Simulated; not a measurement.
Species: C4H5GeS (charge 0, doublet). SMILES: [c]1(sc[c]c1)[GeH3]
Geometry: optimised at B3LYP-D3(BJ)/def2-TZVP.

Wanted: atomisation energy, in kcal/mol. Conventions: dispersion terms only where a functional's name holds one; non-relativistic; atomisation electronic, to ground-state atoms; spin-orbit terms left out; LANL2DZ with its own core potentials from Na on; UHF or UKS for open shells. Ab initio and DFT rows: single points at B3LYP-D3(BJ) geometries.

| species | coefficient | E at B3LYP/LANL2DZ, Eh | E at wB97X-V/def2-TZVPD, Eh |
|---|---|---|---|
| [GeH3][c]1c[c]cs1 | -1 | -169.13703 | -2630.29122 |
| C atom | +4 | -37.85342 | -37.84665 |
| Ge atom | +1 | -3.68732 | -2076.71876 |
| H atom | +5 | -0.49891 | -0.50049 |
| S atom | +1 | -10.03845 | -398.04881 |

 1 Eh = 627.5095 kcal/mol.

### Question
Compute it at each level from the table.

### Answer

- B3LYP/LANL2DZ: the sum of coefficient times E is 1.50303 Eh, or 943.17 kcal/mol. Result: 943.2 kcal/mol.
- wB97X-V/def2-TZVPD: the sum of coefficient times E is 1.63460 Eh, or 1025.73 kcal/mol. Result: 1025.7 kcal/mol.
